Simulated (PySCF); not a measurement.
## Yb(III) with different ligands

Computed with PySCF 2.14.0, PBE, def2-SVP on the ligands, density fitting, scalar-relativistic core potentials, no spin-orbit coupling, vacuum. The metal has lcecp-1-SVP with ECP59. Each complex is relaxed within the symmetry of a template of the same shape. Distances are means of the shortest metal–ligand contacts, charges and spins Mulliken's; removal energies are rigid, with the ligand's formal charge and no counterpoise, so too large; for an anion taken off a cation in vacuum most of it is the attraction of opposite charges, and multiply charged cations can part far more cheaply with an electron moved from ligand to metal. lcecp potentials hold a fixed number of 4f electrons in the core, out of states, spins and gaps. Ligands: NC cyanide bound by N.

| complex | point group | M–first ligand (Å) | charge on M (e) | dipole (D) | removal of one first-named ligand (eV) | strongest infrared band, degenerate modes summed (cm⁻¹) | unstable modes (below −25 cm⁻¹) |
| --- | --- | --- | --- | --- | --- | --- | --- |
| Yb(NH2)3 | D3h | 2.139 | 0.69 | 0.01 | 10.95 | 500 | 0 |
| Yb(NC)3 | D3h | 2.156 | 1.17 | 0.00 | 9.24 | 2039 | 0 (lowest -12 cm⁻¹, within noise) |
| Yb(HCOO)3 | D3 | 2.291 | 0.93 | 0.00 | 9.68 | 1585 | 0 |

Problem. What does the calculation give for Yb(OH)3?

Solution. point group: D3h, M–first ligand (Å): 2.010, charge on M (e): 0.83, dipole (D): 0.01, removal of one first-named ligand (eV): 11.64, strongest infrared band, degenerate modes summed (cm⁻¹): 345, unstable modes (below −25 cm⁻¹): 0.
```xyz
7

Yb    0.0000    0.0000    0.1380
O     2.0096    0.0000    0.1437
H     2.9745    0.0000    0.1493
O    -1.0048    1.7404    0.1437
H    -1.4873    2.5760    0.1493
O    -1.0048   -1.7404    0.1437
H    -1.4872   -2.5760    0.1493
```

Members with unstable modes aren't minima as they stand: saddle points kept by symmetry or, where the modes are soft, flat surfaces and noise. Moved off a saddle point of the template and relaxed again: Yb(NH2)3, Yb(HCOO)3. One start shape was tried for each, so a minimum needn't be the lowest isomer.

Time and hardware: 16 timed runs behind this (inputs of 7 to 13 atoms) took 1.7 s to 4.4 min of wall time each (median 30 s), on 2 to 4 threads of various Arm Neoverse processors. The hosts were shared, so the times are rough.
